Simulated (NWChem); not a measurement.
```
               SMILES    formula  geometry optimised at
-  ------------------  ---------  ---------------------
A         [I][InH][I]      InHI2    PBE-D3(BJ)/def2-SVP
B        CO[SiH](N)Cl  CH6ClNOSi          PBE0/def2-SVP
C        [F][GeH2][F]     GeH2F2          PBE0/def2-SVP
D  [O]=[Ti]([OH])[OH]     TiH2O3          PBE0/def2-SVP
```

### Question
Rank by vertical ionisation energy (ΔSCF), lowest first, as NWChem gives it at PBE/def2-SVP; def2 core potentials past Kr. Flexible species stand in one conformer each, which need not be the lowest.

### Answer
A (9.05 eV), B (9.38 eV), D (10.52 eV), C (11.90 eV)
